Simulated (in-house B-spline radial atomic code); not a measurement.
Ionisation energies with and without relativity, with size and susceptibility from the Dirac run. Dirac energy differences include first-order Breit, QED and recoil terms. NIST's values go from ground level to ground level; the uncertainty of those that are theory runs from under 0.1 % in few-electron ions to several per cent in heavy many-electron ones. Computed with a B-spline radial code for spherical atoms: non-relativistic Hartree-Fock and Dirac-Hartree-Fock, averages of the configuration (point nuclei without relativity, finite nuclei with it).

For ions that NIST doesn't list, the configuration is carried over from the isoelectronic series.

```
 ion           configuration  configuration after  ionisation non-relativistic (eV)  ionisation Dirac Breit and QED (eV)  tabulated value (eV)  radius at density 0.001 (bohr)  diamagnetic susceptibility (10⁻⁶ cm³/mol)
Mt5+           [Rn] 5f14 6d4        [Rn] 5f14 6d3                             66.81                                64.04                     -                           3.236                                    -34.956
Ds5+           [Rn] 5f14 6d5        [Rn] 5f14 6d4                             69.24                                66.37                    65                           3.228                                    -35.499
Rg5+       [Rn] 5f14 6d5 7s1        [Rn] 5f14 6d5                                 ?                                    ?                     -                               ?                                          ?
Cn5+       [Rn] 5f14 6d5 7s2    [Rn] 5f14 6d5 7s1                                 -                                65.57                     -                           3.419                                    -38.696
Fl5+       [Rn] 5f14 6d7 7s2    [Rn] 5f14 6d6 7s2                             86.47                                80.09                     -                           3.325                                    -38.881
Mc5+       [Rn] 5f14 6d9 7s1    [Rn] 5f14 6d7 7s2                                 -                                    -                     -                           3.206                                    -37.906
Lv5+      [Rn] 5f14 6d10 7s1    [Rn] 5f14 6d9 7s1                             87.91                                82.73                     -                           3.166                                    -37.942
Ts5+      [Rn] 5f14 6d10 7s2   [Rn] 5f14 6d10 7s1                                 ?                                    ?                     -                               ?                                          ?
Og5+  [Rn] 5f14 6d10 7s2 7p1   [Rn] 5f14 6d10 7s2                             52.98                                57.21                     -                           3.443                                    -40.965
```

Question: Fill in the row of Rg5+.

Answer: ionisation non-relativistic (eV): 51.26; ionisation Dirac Breit and QED (eV): 63.03; radius at density 0.001 (bohr): 3.366; diamagnetic susceptibility (10⁻⁶ cm³/mol): -37.239.

Question: Fill in the row of Ts5+.

Answer: ionisation non-relativistic (eV): 57.81; ionisation Dirac Breit and QED (eV): 75.72; radius at density 0.001 (bohr): 3.19; diamagnetic susceptibility (10⁻⁶ cm³/mol): -38.816.

Time and hardware: 34 timed runs behind this took 0.1 to 2.1 s of wall time each (median 1.6 s), on one thread (processor not recorded).
